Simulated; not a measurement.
Calculated with an electronic-structure code (gas phase, PBE0-D4/def2-TZVP geometries, no zero-point term in ΔE). CCSD(T)/CBS adds triple-zeta CCSD(T) − MP2 to the extrapolated MP2 energy (def2 sets, frozen cores). Functionals use def2-TZVPP. B3LYP here is the variant with VWN-RPA as its local correlation; programs differ in this. For Se outer-core shells are correlated without core-valence functions, which leaves a few kJ/mol of doubt a bond. Scalar relativity is left out up to krypton. Each species was taken in one conformer, which may not be the lowest.

Reaction (ligand exchange at a Zn–Se bond): `[OH][Zn][SeH]` + `O[SiH3]` → `[OH][Zn][O][SiH3]` + H₂Se

`[OH][Zn][SeH]`:

```xyz
5

O     1.228    0.550   -1.372
Zn    0.226   -0.209   -0.118
Se   -0.933   -1.209    1.561
H     0.777    0.767   -2.190
H    -1.298    0.101    2.119
```

`O[SiH3]`:

Z-matrix (Å, degrees):
```
Si
O 1 1.648
H 1 1.489 2 111.7
H 1 1.489 2 111.7 3 120.9
H 1 1.481 2 105.9 3 -119.6
H 2 0.957 1 117.9 3 -60.5
```

`[OH][Zn][O][SiH3]`:

Cartesian coordinates in Å:
```
O 0.000 -2.886 -1.508
Zn 0.036 -1.471 -0.458
O 0.194 -0.148 0.683
Si 0.146 1.469 0.805
H -0.768 -2.951 -2.078
H 0.502 1.867 2.193
H 1.104 2.121 -0.135
H -1.214 1.999 0.498
```

H₂Se:

Cartesian coordinates in Å:
```
Se -0.059 0.485 0.480
H -0.304 -0.961 0.446
H 0.363 0.476 -0.925
```

```csv
species,B3LYP energy (Eh)
`[OH][Zn][SeH]`,-4257.55724
`O[SiH3]`,-367.22653
`[OH][Zn][O][SiH3]`,-2221.97207
H₂Se,-2402.79026
```

**Question.** Work out ΔE.

**Answer.** ΔE = (-2221.97207) + (-2402.79026) − (-4257.55724) − (-367.22653) = 0.02144 Eh = +0.58 eV. CCSD(T)/CBS gives +0.59 eV.

Largest T1 diagnostic among the species: 0.016.

From BLYP to BHLYP (50 % exact exchange), in def2-TZVPP and without D4, ΔE moves by +0.04 eV. At CCSD(T), def2-SVP lies −0.23 eV from the extrapolated value and def2-TZVPP −0.10 eV. Leaving LDA and LC-ωPBE aside and taking each functional with its dispersion term where it has one, the values, not all of them listed here, spread over 0.16 eV, from B97M-V to HSE06-D4.

Wall-clock times of runs on species here (3 to 8 atoms): CCSD(T)/def2-SVP single point (2 runs), 0.4 to 0.51 s each on 2 threads; PBE0-D4/def2-TZVPP single point (4 runs), 0.56 to 3.6 s each on 2 to 4 threads; LC-wPBE/def2-TZVPP single point (3 runs), 0.72 to 2.8 s each on 2 to 4 threads; B97M-V/def2-TZVPP single point (4 runs), 2.3 to 11 s each on 2 to 4 threads; PBE0-D4/def2-TZVP relaxation (4 runs), 3.7 to 67 s each on 2 to 4 threads; PBE0-D4/def2-TZVP vibrational analysis (4 runs), 4.5 to 88 s each on 2 to 4 threads. They ran on various AMD EPYC and Arm Neoverse processors (where recorded). Some hosts were shared with other jobs. The program was a development build.
